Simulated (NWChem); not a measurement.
```tsv
	SMILES	formula	geometry optimised at
A	[F][In]([F])[I]	InIF2	PBE0/def2-SVP
B	[OH2]->[Ag][O]C	CH5AgO2	PBE0/def2-SVP
C	[OH][Sb]([OH])[Br]	SbH2O2Br	PBE-D3(BJ)/def2-SVP
D	[Cl][Sn]([NH2])([Cl])[Cl]	SnNH2Cl3	PBE0/def2-SVP
```

Q: Rank by dipole moment, lowest first, as NWChem gives it at PW91/def2-SVP; def2 core potentials past Kr. Flexible species stand in one conformer each, which need not be the lowest.

A: C (0.95 D), A (2.10 D), D (2.77 D), B (6.75 D)
